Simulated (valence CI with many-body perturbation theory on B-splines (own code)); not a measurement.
# Level structure of Mt XXIX

Calculated by relativistic CI+MBPT: three valence electrons over a frozen Dirac-Fock core [Xe] 4f14 5d10, radial functions for each j: 8 s, 8 p, 9 d, 9 f, 6 g, 3 h, 2 i, with the one-electron correlation potential Σ1, the two-electron term Σ2, the three-electron term Σ3, Breit, model QED; selected CI, second order for the rest, scaled by the run's own slope (own B-spline code, finite nucleus).

No measured spectrum was set against this ion. As an estimate, large intervals hold to a few tenths of a per cent, small ones and those within an open d or f shell to about a per cent. Core correlation moves these levels by up to 13000 cm⁻¹, and in measured spectra 5 to 20 % of such shifts remained as error; rates that hang on mixing are uncertain with them. The start configuration was taken from a lighter ion of the sequence.

Levels 1 to 45 of 64, with energies above the lowest level, (5f5/2^3) J=9/2. "Leading %" is the weight of the configuration and term that name the level; weights of strongly mixed levels are sums over their largest components and can fall short. In the jj column 3d3/2^4 stands for four electrons in 3d with j = 3/2.

| No. | Configuration | Term | J | E (cm⁻¹) | Leading % | Second component | Leading jj | g |
| --- | --- | --- | --- | --- | --- | --- | --- | --- |
| 1 | 5f3 | 4I° | 9/2 | 0.0 | 63 | 30 % 5f3 2H° | 5f5/2^3 (96 %) | 0.806 |
| 2 | 5f3 | 2D° | 3/2 | 24634 | 41 | 36 % 5f3 4F° | 5f5/2^3 (96 %) | 0.787 |
| 3 | 5f3 | 4G° | 5/2 | 40228 | 45 | 32 % 5f3 2F° | 5f5/2^3 (93 %) | 0.791 |
| 4 | 5f2 6s | 4H | 7/2 | 47977 | 84 | 14 % 5f2 6s 2G | 5f5/2^2 6s (98 %) | 0.702 |
| 5 | 5f3 | 4I° | 11/2 | 49603 | 88 | 11 % 5f3 2H° | 5f5/2^2 5f7/2 (98 %) | 0.978 |
| 6 | 5f2 6s | 4H | 9/2 | 56932 | 48 | 31 % 5f2 6s 2H | 5f5/2^2 6s (96 %) | 0.983 |
| 7 | 5f2 6s | 4F | 3/2 | 63468 | 75 | 22 % 5f2 6s 2D | 5f5/2^2 6s (95 %) | 0.508 |
| 8 | 5f3 | 2G° | 9/2 | 63775 | 35 | 27 % 5f3 4I° | 5f5/2^2 5f7/2 (96 %) | 1.001 |
| 9 | 5f2 6s | 4F | 5/2 | 70231 | 46 | 26 % 5f2 6s 2D | 5f5/2^2 6s (94 %) | 1.055 |
| 10 | 5f3 | 2K° | 13/2 | 71804 | 48 | 43 % 5f3 4I° | 5f5/2^2 5f7/2 (89 %) | 1.019 |
| 11 | 5f3 | 4F° | 5/2 | 71963 | 65 | 18 % 5f3 2D° | 5f5/2^2 5f7/2 (98 %) | 0.988 |
| 12 | 5f3 | 4S° | 3/2 | 72391 | 39 | 30 % 5f3 4F° | 5f5/2^2 5f7/2 (98 %) | 1.305 |
| 13 | 5f3 | 2G° | 7/2 | 74244 | 52 | 25 % 5f3 4F° | 5f5/2^2 5f7/2 (99 %) | 0.997 |
| 14 | 5f3 | 4G° | 7/2 | 84091 | 59 | 23 % 5f3 4F° | 5f5/2^2 5f7/2 (95 %) | 1.068 |
| 15 | 5f3 | 2K° | 15/2 | 84803 | 43 | 39 % 5f3 2L° | 5f5/2^2 5f7/2 (91 %) | 1.039 |
| 16 | 5f3 | 4D° | 5/2 | 92506 | 39 | 32 % 5f3 2D° | 5f5/2^2 5f7/2 (96 %) | 1.103 |
| 17 | 5f3 | 4D° | 1/2 | 92725 | 62 | 38 % 5f3 2P° | 5f5/2^2 5f7/2 (99 %) | 0.250 |
| 18 | 5f3 | 4D° | 3/2 | 92934 | 44 | 34 % 5f3 2D° | 5f5/2^2 5f7/2 (94 %) | 1.058 |
| 19 | 5f3 | 2H° | 11/2 | 94384 | 41 | 41 % 5f3 2I° | 5f5/2^2 5f7/2 (95 %) | 1.048 |
| 20 | 5f3 | 2H° | 9/2 | 101380 | 32 | 27 % 5f3 4G° | 5f5/2^2 5f7/2 (80 %) | 1.097 |
| 21 | 5f2 6s | 4H | 11/2 | 105810 | 87 | 12 % 5f2 6s 2H | 5f5/2 5f7/2 6s (98 %) | 1.124 |
| 22 | 5f2 6s | 4P | 1/2 | 107770 | 67 | 21 % 5f2 6s 2S | 5f5/2^2 6s (91 %) | 2.291 |
| 23 | 5f2 6s | 4H | 9/2 | 108840 | 47 | 20 % 5f2 6s 2G | 5f5/2 5f7/2 6s (97 %) | 1.048 |
| 24 | 5f2 6s | 4F | 7/2 | 111110 | 84 | 12 % 5f2 6s 2G | 5f5/2 5f7/2 6s (99 %) | 1.172 |
| 25 | 5f3 | 4I° | 13/2 | 111670 | 57 | 39 % 5f3 2K° | 5f5/2 5f7/2^2 (90 %) | 1.035 |
| 26 | 5f2 6s | 2H | 9/2 | 118830 | 50 | 30 % 5f2 6s 4F | 5f5/2 5f7/2 6s (98 %) | 1.068 |
| 27 | 5f2 6s | 4F | 5/2 | 119950 | 50 | 36 % 5f2 6s 2F | 5f5/2 5f7/2 6s (95 %) | 1.016 |
| 28 | 5f 6s2 | 2F° | 5/2 | 122280 | 91 |  | 5f5/2 6s^2 (91 %) | 0.867 |
| 29 | 5f2 6s | 2G | 7/2 | 123470 | 43 | 40 % 5f2 6s 2F | 5f5/2 5f7/2 6s (97 %) | 0.990 |
| 30 | 5f3 | 2H° | 9/2 | 123880 | 41 | 28 % 5f3 4F° | 5f5/2 5f7/2^2 (96 %) | 1.074 |
| 31 | 5f3 | 4F° | 7/2 | 126600 | 47 | 39 % 5f3 2G° | 5f5/2 5f7/2^2 (92 %) | 1.088 |
| 32 | 5f3 | 4I° | 15/2 | 127320 | 52 | 45 % 5f3 2L° | 5f5/2 5f7/2^2 (80 %) | 1.077 |
| 33 | 5f3 | 2H° | 11/2 | 128810 | 69 | 14 % 5f3 4G° | 5f5/2 5f7/2^2 (92 %) | 1.087 |
| 34 | 5f3 | 4S° | 3/2 | 131050 | 36 | 31 % 5f3 2D° | 5f5/2 5f7/2^2 (96 %) | 1.267 |
| 35 | 5f2 6s | 4H | 13/2 | 132490 | 55 | 45 % 5f2 6s 2I | 5f5/2 5f7/2 6s (81 %) | 1.159 |
| 36 | 5f3 | 4D° | 7/2 | 135360 | 58 | 19 % 5f3 2F° | 5f5/2^2 5f7/2 (57 %) | 1.262 |
| 37 | 5f2 6s | 4P | 3/2 | 137580 | 62 | 20 % 5f2 6s 2D | 5f5/2 5f7/2 6s (96 %) | 1.360 |
| 38 | 5f2 6s | 4P | 5/2 | 137590 | 49 | 35 % 5f2 6s 2F | 5f5/2 5f7/2 6s (99 %) | 1.272 |
| 39 | 5f3 | 2D° | 5/2 | 139180 | 70 | 19 % 5f3 4F° | 5f5/2 5f7/2^2 (97 %) | 1.180 |
| 40 | 5f3 | 2H° | 9/2 | 140940 | 43 | 35 % 5f3 4G° | 5f5/2 5f7/2^2 (89 %) | 1.077 |
| 41 | 5f2 6s | 2I | 11/2 | 141180 | 66 | 32 % 5f2 6s 2H | 5f5/2 5f7/2 6s (96 %) | 0.978 |
| 42 | 5f3 | 2P° | 1/2 | 145300 | 62 | 38 % 5f3 4D° | 5f5/2 5f7/2^2 (99 %) | 0.408 |
| 43 | 5f3 | 4G° | 11/2 | 146010 | 39 | 34 % 5f3 2I° | 5f5/2 5f7/2^2 (95 %) | 1.101 |
| 44 | 5f2 6s | 2P | 3/2 | 148560 | 38 | 33 % 5f2 6s 4P | 5f5/2 5f7/2 6s (92 %) | 1.275 |
| 45 | 5f3 | 2I° | 13/2 | 149640 | 87 | 13 % 5f3 2K° | 5f5/2 5f7/2^2 (99 %) | 1.056 |

The ionisation energy to 5f2 3H_4 of the next ion comes out as 737.24 eV. All 64 levels together are meant to be complete up to 205840 cm⁻¹.

The calculation behind this took 2.5 min of wall time on one thread of Intel Xeon at 2.3 GHz. The host was shared with other jobs.
